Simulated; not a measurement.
The numbers below are computed, except where a source is named.
Effect of the nuclear size on neutral fermium, [Rn] 5f12 7s2. Level of theory: Dirac Kohn-Sham, relativistic LDA (MacDonald-Vosko exchange, VWN5 correlation), spin-unpolarised, spherical densities, finite nucleus; open shells are shared between the two j in proportion to 2j + 1; Fermi nuclear charge, rms radius 5.89 fm (a radial shooting solver on a logarithmic mesh with Libxc functionals). The rms radius is varied about that value; shifts are against it.

rms radius (fm)	total energy shift (eV)	density at nucleus (e/bohr^3)	1s1/2 shift (meV)	2s1/2 shift (meV)	5p1/2 shift (meV)	6s1/2 shift (meV)	6p1/2 shift (meV)	7s1/2 shift (meV)	7p1/2 (empty) shift (meV)
5.2084	-170	1.299e+07	-63600	-11700	-18.1	-39.7	-0.190	-1.71	1.13
5.4909	-99.8	1.252e+07	-37300	-6870	-10.6	-23.3	-0.114	-1.01	0.666
5.8852	0	1.194e+07	0.000	0.000	0.000	0.000	0.000	0.000	0.000
6.4737	153	1.117e+07	57200	10500	16.4	35.7	0.190	1.54	-1.02
7.2741	368	1.031e+07	138000	25300	39.5	85.8	0.486	3.70	-2.45

Slopes of the eigenvalues against <r^2> in GHz/fm^2, as finite differences over the two radii next to the reference (eigenvalue slopes, not the field-shift constants of lines): 1s1/2 1940000, 2s1/2 358000, 5p1/2 555, 6s1/2 1210, 6p1/2 6.25, 7s1/2 52.3, 7p1/2 (empty) -34.7.

Run times: 5 timed runs behind this took 0.21 s of wall time each, on one thread (processor not recorded).
